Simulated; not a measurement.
Born–Oppenheimer molecular dynamics of H$_{12}$O$_{4}$Si$_{5}$ (21 atoms, charge 0, multiplicity 1). It goes on from the last frame of an earlier run, with new velocities.

Method: RHF/STO-3G.

```
ensemble                      : NVE (Milne-controlled integrator)
time step                     : 0.5 fs
steps asked                   : 100
starting velocities drawn for : 1000 K
masses                        : H 10 u
seed                          : 761459
```

Frames 0.5 fs apart, positions in Å, forces in eV/Å.

Velocities at 10 fs (Å/ps):

```
Si 4.45 -4.24 1.09
O -3.93 9.02 4.06
Si 1.45 -3.26 -1.71
H -0.53 -3.07 1.83
H -3.09 24.32 -15.35
H -5.79 5.34 15.95
O 1.97 8.10 -2.10
Si 2.72 -1.96 -4.33
H 2.54 0.18 -12.58
H -8.72 -2.65 11.38
H -13.30 12.65 10.29
O 5.71 -13.05 2.30
Si 2.71 0.75 -0.05
H -1.25 -5.83 0.89
H 13.41 -3.33 10.72
H -6.45 -12.40 -3.72
O 2.86 4.15 2.32
Si -3.30 -2.01 -7.06
H 1.25 -5.48 -2.08
H -2.69 -3.68 7.08
H -8.48 10.92 -1.09
```

```xyz
21
Properties=species:S:1:pos:R:3:forces:R:3 time_fs=10 energy_less_start_eV=0.404 T=836
Si -0.644 -0.516 0.172 -1.97 -1.43 -0.98
O -0.711 -0.863 1.752 0.53 0.24 1.51
Si -0.850 0.283 3.016 0.68 -2.48 -2.05
H -2.151 -0.009 3.487 -0.31 0.71 0.61
H 0.140 0.034 4.077 -0.78 0.53 -1.04
H -0.720 1.474 2.245 0.00 0.77 1.15
O 0.834 -0.207 -0.327 -0.11 0.95 -0.71
Si 2.117 -1.166 -0.658 0.41 1.31 2.19
H 1.974 -2.334 -1.449 -0.13 0.00 -0.17
H 3.026 -0.202 -1.130 0.70 -0.22 -0.97
H 2.605 -1.435 0.671 0.13 -0.86 -0.56
O -1.759 0.682 -0.004 0.45 0.26 -1.22
Si -2.309 1.645 -1.298 2.21 -0.52 1.22
H -3.436 0.894 -1.835 0.10 1.26 0.34
H -2.433 3.050 -0.662 -0.33 -2.52 -1.67
H -1.272 1.590 -2.371 -1.26 0.57 1.17
O -0.965 -1.918 -0.727 -1.01 0.19 2.10
Si -1.640 -3.328 -0.010 2.02 1.82 -3.10
H -0.633 -3.972 0.712 0.63 -0.78 0.18
H -2.606 -3.057 0.910 -1.88 0.35 1.04
H -2.076 -4.051 -1.185 -0.08 -0.16 0.96
21
Properties=species:S:1:pos:R:3:forces:R:3 time_fs=10.5 energy_less_start_eV=0.385 T=843
Si -0.642 -0.518 0.173 -1.91 -1.38 -0.90
O -0.713 -0.859 1.754 0.59 0.11 1.36
Si -0.850 0.281 3.015 0.46 -2.29 -2.05
H -2.152 -0.011 3.488 -0.26 0.70 0.61
H 0.138 0.046 4.069 -0.64 0.45 -0.88
H -0.723 1.477 2.253 0.00 0.78 1.11
O 0.835 -0.203 -0.328 -0.08 0.86 -0.74
Si 2.119 -1.167 -0.660 0.19 1.26 2.35
H 1.975 -2.334 -1.455 -0.12 0.03 -0.13
H 3.022 -0.203 -1.125 0.86 -0.10 -1.06
H 2.599 -1.429 0.676 0.14 -0.89 -0.63
O -1.756 0.676 -0.003 0.31 0.46 -1.36
Si -2.308 1.646 -1.298 2.18 -0.71 1.34
H -3.436 0.891 -1.835 0.15 1.31 0.37
H -2.426 3.048 -0.657 -0.34 -2.51 -1.69
H -1.276 1.584 -2.372 -1.21 0.60 1.15
O -0.964 -1.916 -0.726 -1.04 0.04 2.07
Si -1.641 -3.329 -0.014 2.04 1.92 -2.80
H -0.633 -3.975 0.711 0.54 -0.74 0.09
H -2.607 -3.059 0.914 -1.76 0.32 0.91
H -2.081 -4.045 -1.186 -0.11 -0.23 0.85
21
Properties=species:S:1:pos:R:3:forces:R:3 time_fs=11 energy_less_start_eV=0.366 T=851
Si -0.640 -0.520 0.173 -1.83 -1.32 -0.81
O -0.715 -0.854 1.756 0.66 -0.04 1.18
Si -0.849 0.279 3.014 0.23 -2.09 -2.04
H -2.152 -0.012 3.490 -0.20 0.70 0.61
H 0.136 0.058 4.061 -0.50 0.37 -0.71
H -0.726 1.480 2.262 0.00 0.79 1.06
O 0.836 -0.198 -0.330 -0.05 0.77 -0.75
Si 2.120 -1.168 -0.662 -0.03 1.19 2.49
H 1.976 -2.334 -1.462 -0.11 0.07 -0.08
H 3.017 -0.205 -1.119 1.01 0.03 -1.14
H 2.592 -1.423 0.681 0.14 -0.93 -0.70
O -1.753 0.669 -0.002 0.16 0.66 -1.48
Si -2.306 1.646 -1.298 2.14 -0.91 1.45
H -3.437 0.889 -1.834 0.20 1.36 0.41
H -2.420 3.045 -0.652 -0.35 -2.48 -1.70
H -1.279 1.578 -2.374 -1.16 0.62 1.12
O -0.963 -1.914 -0.724 -1.06 -0.11 2.04
Si -1.643 -3.330 -0.018 2.05 2.02 -2.46
H -0.632 -3.978 0.710 0.45 -0.68 0.01
H -2.609 -3.061 0.918 -1.62 0.29 0.77
H -2.085 -4.040 -1.186 -0.14 -0.30 0.73
21
Properties=species:S:1:pos:R:3:forces:R:3 time_fs=11.5 energy_less_start_eV=0.349 T=858
Si -0.638 -0.523 0.174 -1.74 -1.25 -0.71
O -0.717 -0.850 1.759 0.72 -0.19 0.98
Si -0.848 0.277 3.012 -0.01 -1.87 -2.02
H -2.152 -0.013 3.491 -0.15 0.69 0.60
H 0.134 0.070 4.053 -0.34 0.28 -0.53
H -0.729 1.483 2.270 -0.01 0.79 1.01
O 0.837 -0.194 -0.331 -0.03 0.67 -0.77
Si 2.121 -1.168 -0.663 -0.24 1.12 2.62
H 1.978 -2.334 -1.468 -0.09 0.11 -0.03
H 3.014 -0.206 -1.114 1.17 0.15 -1.21
H 2.586 -1.417 0.686 0.15 -0.96 -0.76
O -1.750 0.663 -0.001 0.02 0.84 -1.60
Si -2.305 1.646 -1.297 2.08 -1.10 1.54
H -3.437 0.887 -1.833 0.24 1.41 0.44
H -2.413 3.042 -0.648 -0.36 -2.44 -1.70
H -1.283 1.572 -2.375 -1.10 0.65 1.09
O -0.962 -1.912 -0.722 -1.07 -0.26 1.99
Si -1.644 -3.330 -0.022 2.03 2.11 -2.09
H -0.631 -3.981 0.709 0.36 -0.63 -0.08
H -2.612 -3.062 0.922 -1.47 0.26 0.62
H -2.089 -4.034 -1.186 -0.17 -0.37 0.60
21
Properties=species:S:1:pos:R:3:forces:R:3 time_fs=12 energy_less_start_eV=0.335 T=864
Si -0.636 -0.525 0.174 -1.64 -1.17 -0.60
O -0.718 -0.845 1.762 0.79 -0.35 0.77
Si -0.847 0.275 3.011 -0.25 -1.64 -1.99
H -2.153 -0.014 3.492 -0.09 0.69 0.60
H 0.132 0.083 4.044 -0.18 0.20 -0.36
H -0.731 1.486 2.279 -0.02 0.79 0.97
O 0.838 -0.190 -0.332 -0.02 0.58 -0.78
Si 2.123 -1.169 -0.665 -0.45 1.04 2.73
H 1.979 -2.334 -1.474 -0.08 0.15 0.02
H 3.010 -0.207 -1.110 1.31 0.27 -1.29
H 2.579 -1.411 0.690 0.16 -1.00 -0.82
O -1.748 0.657 -0.001 -0.11 1.02 -1.70
Si -2.303 1.646 -1.297 2.02 -1.30 1.63
H -3.438 0.885 -1.833 0.28 1.46 0.48
H -2.407 3.038 -0.644 -0.37 -2.39 -1.70
H -1.287 1.567 -2.376 -1.04 0.67 1.05
O -0.961 -1.909 -0.720 -1.08 -0.41 1.93
Si -1.645 -3.331 -0.026 2.01 2.19 -1.70
H -0.630 -3.985 0.708 0.27 -0.57 -0.17
H -2.614 -3.064 0.926 -1.30 0.22 0.46
H -2.094 -4.029 -1.186 -0.20 -0.45 0.47
21
Properties=species:S:1:pos:R:3:forces:R:3 time_fs=12.5 energy_less_start_eV=0.324 T=868
Si -0.635 -0.528 0.174 -1.54 -1.08 -0.48
O -0.720 -0.841 1.764 0.85 -0.51 0.53
Si -0.846 0.272 3.009 -0.51 -1.39 -1.94
H -2.153 -0.015 3.494 -0.03 0.68 0.59
H 0.130 0.096 4.036 -0.02 0.12 -0.18
H -0.734 1.490 2.288 -0.02 0.78 0.92
O 0.839 -0.185 -0.334 -0.03 0.49 -0.78
Si 2.124 -1.170 -0.666 -0.65 0.96 2.82
H 1.980 -2.334 -1.481 -0.07 0.20 0.08
H 3.007 -0.209 -1.105 1.45 0.38 -1.35
H 2.573 -1.406 0.695 0.17 -1.03 -0.87
O -1.744 0.651 -0.001 -0.23 1.18 -1.79
Si -2.300 1.646 -1.296 1.95 -1.49 1.72
H -3.438 0.884 -1.832 0.32 1.50 0.51
H -2.401 3.034 -0.640 -0.38 -2.33 -1.69
H -1.292 1.561 -2.377 -0.97 0.69 1.00
O -0.960 -1.908 -0.718 -1.09 -0.55 1.87
Si -1.646 -3.331 -0.031 1.97 2.25 -1.29
H -0.629 -3.988 0.707 0.18 -0.51 -0.27
H -2.617 -3.066 0.930 -1.13 0.18 0.28
H -2.098 -4.024 -1.186 -0.24 -0.52 0.34
21
Properties=species:S:1:pos:R:3:forces:R:3 time_fs=13 energy_less_start_eV=0.316 T=871
Si -0.634 -0.531 0.174 -1.42 -0.97 -0.37
O -0.721 -0.836 1.767 0.92 -0.68 0.27
Si -0.846 0.270 3.007 -0.76 -1.13 -1.89
H -2.154 -0.016 3.495 0.03 0.67 0.58
H 0.128 0.108 4.027 0.14 0.04 0.01
H -0.737 1.493 2.298 -0.03 0.77 0.87
O 0.840 -0.180 -0.336 -0.04 0.39 -0.78
Si 2.125 -1.170 -0.667 -0.83 0.88 2.89
H 1.981 -2.333 -1.487 -0.06 0.25 0.14
H 3.004 -0.210 -1.101 1.59 0.49 -1.41
H 2.566 -1.401 0.699 0.19 -1.06 -0.92
O -1.742 0.645 -0.001 -0.35 1.33 -1.87
Si -2.298 1.646 -1.296 1.87 -1.67 1.79
H -3.438 0.883 -1.831 0.36 1.54 0.54
H -2.394 3.029 -0.637 -0.39 -2.26 -1.68
H -1.297 1.556 -2.377 -0.89 0.71 0.95
O -0.959 -1.906 -0.715 -1.10 -0.69 1.79
Si -1.647 -3.331 -0.035 1.93 2.31 -0.87
H -0.628 -3.992 0.706 0.09 -0.45 -0.36
H -2.621 -3.067 0.935 -0.96 0.14 0.11
H -2.103 -4.019 -1.186 -0.27 -0.59 0.20
21
Properties=species:S:1:pos:R:3:forces:R:3 time_fs=13.5 energy_less_start_eV=0.312 T=873
Si -0.632 -0.534 0.174 -1.31 -0.86 -0.25
O -0.722 -0.832 1.770 0.98 -0.86 0.01
Si -0.845 0.267 3.006 -1.01 -0.86 -1.82
H -2.154 -0.016 3.497 0.09 0.66 0.57
H 0.126 0.121 4.019 0.31 -0.04 0.19
H -0.740 1.497 2.307 -0.04 0.75 0.83
O 0.841 -0.176 -0.338 -0.07 0.30 -0.78
Si 2.127 -1.170 -0.668 -1.01 0.81 2.94
H 1.982 -2.333 -1.493 -0.05 0.30 0.20
H 3.002 -0.211 -1.097 1.71 0.58 -1.46
H 2.560 -1.396 0.703 0.20 -1.09 -0.95
O -1.739 0.639 -0.001 -0.46 1.46 -1.93
Si -2.296 1.646 -1.295 1.78 -1.86 1.84
H -3.439 0.882 -1.830 0.40 1.57 0.57
H -2.388 3.023 -0.635 -0.40 -2.18 -1.66
H -1.302 1.551 -2.377 -0.81 0.73 0.89
O -0.959 -1.904 -0.712 -1.10 -0.82 1.71
Si -1.647 -3.331 -0.040 1.87 2.34 -0.44
H -0.626 -3.995 0.705 0.00 -0.39 -0.45
H -2.624 -3.069 0.939 -0.78 0.11 -0.07
H -2.107 -4.014 -1.185 -0.31 -0.65 0.07
21
Properties=species:S:1:pos:R:3:forces:R:3 time_fs=14 energy_less_start_eV=0.312 T=873
Si -0.631 -0.536 0.175 -1.19 -0.73 -0.13
O -0.723 -0.828 1.773 1.04 -1.04 -0.27
Si -0.844 0.265 3.003 -1.25 -0.58 -1.73
H -2.155 -0.016 3.499 0.15 0.65 0.55
H 0.124 0.133 4.011 0.47 -0.11 0.37
H -0.743 1.501 2.317 -0.06 0.72 0.78
O 0.842 -0.171 -0.339 -0.10 0.20 -0.77
Si 2.128 -1.171 -0.668 -1.16 0.75 2.97
H 1.983 -2.333 -1.500 -0.04 0.35 0.26
H 2.999 -0.212 -1.094 1.81 0.66 -1.50
H 2.553 -1.391 0.707 0.22 -1.12 -0.98
O -1.736 0.634 -0.002 -0.55 1.58 -1.98
Si -2.293 1.646 -1.294 1.68 -2.03 1.89
H -3.439 0.882 -1.828 0.43 1.60 0.60
H -2.382 3.018 -0.632 -0.41 -2.09 -1.63
H -1.307 1.546 -2.377 -0.72 0.74 0.82
O -0.959 -1.902 -0.708 -1.10 -0.95 1.62
Si -1.648 -3.330 -0.045 1.80 2.37 -0.01
H -0.625 -3.999 0.703 -0.09 -0.32 -0.54
H -2.628 -3.070 0.944 -0.60 0.07 -0.25
H -2.112 -4.010 -1.185 -0.34 -0.71 -0.07
21
Properties=species:S:1:pos:R:3:forces:R:3 time_fs=14.5 energy_less_start_eV=0.315 T=872
Si -0.630 -0.539 0.175 -1.07 -0.60 -0.01
O -0.724 -0.824 1.776 1.10 -1.22 -0.56
Si -0.844 0.262 3.001 -1.49 -0.29 -1.63
H -2.155 -0.017 3.502 0.20 0.63 0.54
H 0.122 0.146 4.002 0.63 -0.18 0.54
H -0.746 1.506 2.327 -0.07 0.69 0.73
O 0.843 -0.166 -0.341 -0.14 0.10 -0.75
Si 2.129 -1.171 -0.668 -1.30 0.69 2.98
H 1.984 -2.332 -1.506 -0.03 0.41 0.32
H 2.998 -0.213 -1.091 1.90 0.74 -1.53
H 2.547 -1.387 0.710 0.23 -1.15 -1.00
O -1.733 0.629 -0.003 -0.64 1.68 -2.01
Si -2.290 1.645 -1.293 1.57 -2.20 1.93
H -3.439 0.882 -1.827 0.45 1.63 0.62
H -2.376 3.011 -0.630 -0.41 -1.99 -1.60
H -1.312 1.541 -2.377 -0.62 0.76 0.75
O -0.959 -1.901 -0.705 -1.09 -1.06 1.52
Si -1.648 -3.330 -0.049 1.73 2.37 0.41
H -0.624 -4.003 0.702 -0.17 -0.26 -0.62
H -2.632 -3.071 0.948 -0.43 0.04 -0.43
H -2.116 -4.005 -1.185 -0.37 -0.77 -0.19
```

Of the whole run (50 fs, mean temperature of the second half 934 K): The conserved energy stayed within 0.0033 meV per atom of its start (net change 0.00048 meV per atom), so the integration is sound. A run of 0.05 ps of so small a system gives no equilibrium averages. Limits of this set-up: minimal basis.

Run time: 7.6 min on 1 thread of Intel(R) Xeon(R) Platinum 8488C (Sapphire Rapids), on a shared host, peak memory 0.24 GiB.
